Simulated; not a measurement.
The numbers below are computed, except where a source is named.
U IV, configuration [Rn] 5f3. Code: a radial shooting solver on a logarithmic mesh with Libxc functionals. Model: Dirac Kohn-Sham, LDA (Slater exchange, Perdew-Wang correlation), spin-unpolarised, spherical densities, finite nucleus; open shells are shared between the two j in proportion to 2j + 1; Fermi nuclear charge, rms radius 5.8571 fm.

Unscreened Slater integrals over Kohn-Sham orbitals (hartree). Large and small components are both included.

\begin{tabular}{lr}
integral & value \\ \hline
F0(5f7/2,5f7/2) & 0.63672 \\
F2(5f7/2,5f7/2) & 0.31314 \\
F4(5f7/2,5f7/2) & 0.20246 \\
F6(5f7/2,5f7/2) & 0.14781 \\
F0(5f7/2,5f5/2) & 0.64428 \\
F2(5f7/2,5f5/2) & 0.31697 \\
F4(5f7/2,5f5/2) & 0.20502 \\
G2(5f7/2,5f5/2) & 0.31666 \\
G4(5f7/2,5f5/2) & 0.20486 \\
G6(5f7/2,5f5/2) & 0.14960 \\
F0(5f7/2,6p3/2) & 0.53617 \\
F2(5f7/2,6p3/2) & 0.24723 \\
G2(5f7/2,6p3/2) & 0.17595 \\
G4(5f7/2,6p3/2) & 0.12820 \\
F0(5f7/2,6p1/2) & 0.58219 \\
G4(5f7/2,6p1/2) & 0.15916 \\
F0(5f5/2,5f5/2) & 0.65210 \\
F2(5f5/2,5f5/2) & 0.32114 \\
F4(5f5/2,5f5/2) & 0.20786 \\
F0(5f5/2,6p3/2) & 0.54014 \\
F2(5f5/2,6p3/2) & 0.24612 \\
G2(5f5/2,6p3/2) & 0.17114 \\
G4(5f5/2,6p3/2) & 0.12531 \\
F0(5f5/2,6p1/2) & 0.58738 \\
G2(5f5/2,6p1/2) & 0.21928 \\
F0(6p3/2,6p3/2) & 0.48709 \\
F2(6p3/2,6p3/2) & 0.26742 \\
F0(6p3/2,6p1/2) & 0.51519 \\
G2(6p3/2,6p1/2) & 0.26702 \\
F0(6p1/2,6p1/2) & 0.55149 \\
\end{tabular}

Cost: the calculation behind this needed 0.21 s of wall time on one thread (processor not recorded).
